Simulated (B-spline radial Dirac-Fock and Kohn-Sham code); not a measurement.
Form factor and incoherent scattering function of No¹⁰¹⁺

System: nobelium as No¹⁰¹⁺ in the configuration 1s1.

Calculated with a radial B-spline solver, using Dirac-Fock densities. f₀ is the Fourier transform of the spherical electron density, S the Waller-Hartree incoherent function, and s = sin θ/λ.

```csv
s (Å⁻¹),f₀,S
0,1.000,0.000
0.05,1.000,0.000
0.1,1.000,0.000
0.15,1.000,0.000
0.2,1.000,0.000
0.25,1.000,0.000
0.3,1.000,0.000
0.35,1.000,0.000
0.4,1.000,0.000
0.45,1.000,0.001
0.5,1.000,0.001
0.6,0.999,0.001
0.7,0.999,0.001
0.8,0.999,0.002
0.9,0.999,0.002
1,0.999,0.003
1.1,0.998,0.003
1.2,0.998,0.004
1.4,0.997,0.005
1.6,0.996,0.007
1.8,0.996,0.009
2,0.994,0.011
2.5,0.991,0.017
3,0.988,0.025
3.5,0.983,0.033
4,0.978,0.043
5,0.966,0.066
6,0.952,0.094
```

f₀ starts at the number of electrons, 1. The sum of ⟨r²⟩ over the electrons is 0.0001886 bohr².
